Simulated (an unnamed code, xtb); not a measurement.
Isomers of C8H6 in order of energy

4 gas-phase structures of C8H6, from a drawn sample of its isomers (lower ones may exist). Each was relaxed with GFN2-xTB:

A. `C#CC1=C(C#C)CC1`, a singlet
B. `C#CC#C/C=C/C=C`, a singlet
C. `C#CC1=CC(=C)C=C1`, a singlet
D. `C#CC1=C[C@@H]2C=C[C@H]12`, a singlet

Q: Make a reasoned guess at their ranking by r2SCAN-D4/def2-SVP single-point energy.

A: Calculated order at r2SCAN-D4/def2-SVP: C (0.0), B (30.2), A (43.0), D (46.3) kcal/mol.

Energies above the lowest of each column, in kcal/mol; the last columns are at PBE-D3(BJ)/def2-SVP geometries and were run for some of them only (a dash: not run or not comparable):

| structure | GFN2-xTB | HF/STO-3G | r2SCAN-D4/def2-SVP | PBE-D3(BJ)/def2-SVP | CCSD(T)/def2-SVP |
| --- | --- | --- | --- | --- | --- |
| C | 0.0 | 0.0 | 0.0 | 0.0 | 0.0 |
| B | 31.8 | 42.5 | 30.2 | 29.2 | 30.8 |
| A | 29.4 | 29.9 | 43.0 | – | – |
| D | 29.4 | 31.8 | 46.3 | – | – |

Every level run on C puts it lowest or level with the lowest. Flexible structures stand in one conformer each, not always the lowest. Frequencies (GFN2-xTB) were run for B, C alone.

Over these structures GFN2-xTB departs from r2SCAN-D4/def2-SVP by 8.0 kcal/mol on average once a common shift is removed. The r2SCAN-D4/def2-SVP energy: about 1.9 s on a shared host (unnamed code).

Hardware used for the timed runs behind this: 4 threads of Arm Neoverse V1. The machines were shared, and the unnamed code was a development build.
